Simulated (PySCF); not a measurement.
Precursor series Ti CH3-SH. Isolated molecules, 0 K electronic values unless said otherwise. One relaxed conformer stands for each flexible species; it need not be the lowest.

Computed with PBE-D3(BJ)/def2-TZVP // BP86-D3(BJ)/def2-SVP run with PySCF 2.14.0. 

```tsv
species	coordination number	mean distance from the central atom to its bonded neighbours (Å)	LUMO (eV)	HOMO–LUMO gap (eV)	charge on the central atom (meta-Löwdin) (e)
0 of 4 CH3 replaced by SH ([Ti(CH3)4])	…	2.071	…	3.48	…
1 of 4 CH3 replaced by SH ([Ti(CH3)3(SH)])	4	2.123	-3.14	3.17	1.14
2 of 4 CH3 replaced by SH ([Ti(CH3)2(SH)2])	4	2.175	-3.36	3.11	1.07
3 of 4 CH3 replaced by SH ([Ti(CH3)(SH)3])	4	…	-3.60	…	0.98
4 of 4 CH3 replaced by SH	4	…	-3.87	2.78	0.90
```

What belongs in the gaps?


- 0 of 4 CH3 replaced by SH ([Ti(CH3)4]), coordination number: 4
- 0 of 4 CH3 replaced by SH ([Ti(CH3)4]), LUMO (eV): -2.67
- 0 of 4 CH3 replaced by SH ([Ti(CH3)4]), charge on the central atom (meta-Löwdin) (e): 1.21
- 3 of 4 CH3 replaced by SH ([Ti(CH3)(SH)3]), mean distance from the central atom to its bonded neighbours (Å): 2.224
- 3 of 4 CH3 replaced by SH ([Ti(CH3)(SH)3]), HOMO–LUMO gap (eV): 3.00
- 4 of 4 CH3 replaced by SH, mean distance from the central atom to its bonded neighbours (Å): 2.277
